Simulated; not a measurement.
Reactions of CH₆SSi₂ (`C[SiH]1[SiH2]S1`).

Gas-phase electronic energies from the program, PBE0-D4/def2-TZVP geometries. CBS: MP2 limit from def2 TZ/QZ plus the TZ coupled-cluster correction, frozen cores. This one scheme is used for every species. Double bonds are as drawn, so ΔE can hold a change between cis and trans. Functionals use def2-TZVPP. Triplets are unrestricted, without spin–orbit coupling. For Ga, Se outer-core shells are correlated without core-valence functions, which leaves a few kJ/mol of doubt a bond. Scalar relativity is left out up to krypton. Each species was taken in one conformer, which may not be the lowest. Close contacts that the SMILES don't draw, and that count in the energies: Ga···N 2.54 Å in `C[CH](N)[GaH2]`.

| reaction | CCSD(T)/CBS(def2) (eV) |
| --- | --- |
| `C[SiH]1[SiH2]S1` + `C/C=C/CC` → `C/C=C/C(C)C` + `[SiH2]1[SiH2]S1` | 0.44 |
| `C[SiH]1[SiH2]S1` + H–F → `F[SiH]1[SiH2]S1` + CH₄ | -1.30 |
| `C[SiH]1[SiH2]S1` + H₂ → `[SiH2]1[SiH2]S1` + CH₄ | ? |
| `C[SiH]1[SiH2]S1` + `C[Se][GaH][Cl]` → `Cl[SiH]1[SiH2]S1` + `[CH3][GaH][Se]C` | 0.45 |
| `C[SiH]1[SiH2]S1` → `[SiH3]C1[SiH2]S1` | 1.21 |
| `C[SiH]1[SiH2]S1` + `C[CH](N)[GaH2]` → `N[SiH]1[SiH2]S1` + `C[CH](C)[GaH2]` | -0.88 |
| `C[SiH]1[SiH2]S1` → `[CH2]` (triplet) + `[SiH2]1[SiH2]S1` | ? |
| `C[SiH]1[SiH2]S1` + NH₃ → `N[SiH]1[SiH2]S1` + CH₄ | -0.57 |

Question: Fill in the missing values. (Best estimate.)

Answer: Computed: `C[SiH]1[SiH2]S1` + H₂ → `[SiH2]1[SiH2]S1` + CH₄: -0.21 eV; `C[SiH]1[SiH2]S1` → `[CH2]` (triplet) + `[SiH2]1[SiH2]S1`: +5.00 eV.

Largest T1 diagnostic: 0.014, for `C[CH](N)[GaH2]`.

Wall times of runs on species here (2 to 18 atoms): PBE0-D4/def2-TZVPP single point (17 runs), 0.05 to 12 s each on 2 to 4 threads, plus one NVIDIA H100 GPU for one of the runs; PBE0-D4/def2-TZVP vibrational analysis (16 runs), 0.15 s to 3.8 min each on 2 to 4 threads, plus one NVIDIA H100 GPU for 2 of the runs. They ran on various AMD EPYC, Arm Neoverse and Intel Xeon processors (where recorded). Some hosts and some GPUs were shared, and the program was a development build.
